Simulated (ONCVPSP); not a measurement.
# Pseudopotential generation for lanthanum: ONCV, PBE, scalar-relativistic.

La (Z = 57), optimised norm-conserving Vanderbilt (ONCV), made with ONCVPSP 4.0.1 (PBE, scalar-relativistic). Core [Kr] 4d10, reference 5s2 5p6 5d1 6s2. Waves: 5s+6s: rc 2.20 bohr, ncon 5, nbas 8, qcut 4.9 1/bohr, 2 projectors; 5p: rc 1.95 bohr, ncon 4, nbas 8, qcut 4.6 1/bohr, 2 projectors, debl 1.2 Ha; 5d: rc 4.00 bohr, ncon 3, nbas 8, qcut 3.8 1/bohr, 2 projectors, debl 3.7 Ha; f scattering state at 0.05 Ha: rc 3.60 bohr, ncon 3, nbas 6, qcut 3.4 1/bohr, 2 projectors, debl 3.1 Ha. Local part: polynomial inside 1.85 bohr (lpopt 5, dvloc0 0 Ha). Core correction: Teter function, fcfact 1.5, rcfact 1.55.

In the f channel the program set the typed energies aside and used -0.160, 2.940 Ha.

All-electron outer shells of the reference configuration (PBE, scalar-relativistic, ld1.x):

| shell | level (eV) | outermost node (bohr) | outermost maximum (bohr) |
| --- | --- | --- | --- |
| 5s | -38.92 | 0.77 | 1.41 |
| 5p | -22.40 | 0.83 | 1.58 |
| 6s | -3.68 | 1.86 | 3.84 |
| 5d | -3.09 | 0.95 | 2.21 |

(1) Estimate the cutoffs (Ha) at which the residual kinetic energy of the hardest occupied pseudo-wave falls to 1 and 0.1 mHa per electron.

(2) Does the potential have ghost states?

Results:

(1) 12 Ha and 47 Ha.

(2) Ghosts flagged at negative energy: d at -19.1 eV; GHOST(+) flagged for d at 73.4 eV, s at 102.2 eV. A true bound ghost makes a file unfit for plane-wave use.

Its largest configuration-test error is -47 meV (5s2 5p6 5d1 6s1). 3 of 4 tests not solved or not reliable.

The ONCVPSP run behind this took 5.5 s on one thread (processor not recorded).
